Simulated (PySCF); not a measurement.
## The 33-electron isoelectronic series, spin-free X2C

Calculated with PySCF 2.14 from differences of total energies of unrestricted determinants, without spin-orbit coupling. Each ion has its own even-tempered basis scaled to its charge (17s14p7d4f4g for the first); frozen: [Ne]. Ionisation energies in eV, correlation energies of the ion in mhartree.

```csv
ion,configuration,UHF,LDA,PBE,PBE0,r2SCAN,MP2 (outer shells),E_corr MP2,"NIST (with spin-orbit, Breit and QED)"
No⁶⁹⁺,[Ar] 3d10 4s2 4p3 (4S),5277.7,5278.6,5278.1,5278.4,5279.5,5279.0,-1157.2,5110 ± 50 (t)
Lr⁷⁰⁺,[Ar] 3d10 4s2 4p3 (4S),5426.5,5427.4,5426.9,5427.2,5428.3,5427.7,-1159.2,5250 ± 60 (t)
Rf⁷¹⁺,[Ar] 3d10 4s2 4p3 (4S),5575.2,5576.1,5575.5,5575.8,5577.0,5576.5,-1161.8,5390 ± 60 (t)
Sg⁷³⁺,[Ar] 3d10 4s2 4p3 (4S),5882.0,5882.8,5882.3,5882.6,5883.8,5883.3,-1166.4,5680 ± 90 (t)
Bh⁷⁴⁺,[Ar] 3d10 4s2 4p3 (4S),6039.6,6040.4,6039.9,6040.2,6041.4,6040.9,-1167.4,5830 ± 90 (t)
Hs⁷⁵⁺,[Ar] 3d10 4s2 4p3 (4S),6198.2,6199.0,6198.5,6198.8,6200.0,6199.5,-1169.7,5980 ± 100 (t)
Mt⁷⁶⁺,[Ar] 3d10 4s2 4p3 (4S),6360.7,6361.4,6360.9,6361.2,6362.5,6361.9,-1172.7,6130 ± 110 (t)
Ds⁷⁷⁺,[Ar] 3d10 4s2 4p3 (4S),6523.7,6524.4,6523.9,6524.2,6525.5,6525.0,-1173.9,6280 ± 120 (t)
```

Q: Interpolate the row of Db⁷²⁺.

A: configuration [Ar] 3d10 4s2 4p3 (4S); UHF 5728.6; LDA 5729.5; PBE 5729.0; PBE0 5729.2; r2SCAN 5730.4; MP2 (outer shells) 5729.9; E_corr MP2 -1164.0; NIST (with spin-orbit, Breit and QED) 5530 ± 70 (t).

Each ion has its own basis, which adds noise of up to about 0.1 % along the series.

NIST values marked (s) are semi-empirical, (t) theoretical. Open shells are high-spin determinants of the terms that Hund's rules give; for the heavier ions, far from LS coupling, these are not the ground levels.

Spin-orbit coupling of the open shells is absent from the calculated values and included in NIST's; it grows fast with Z.
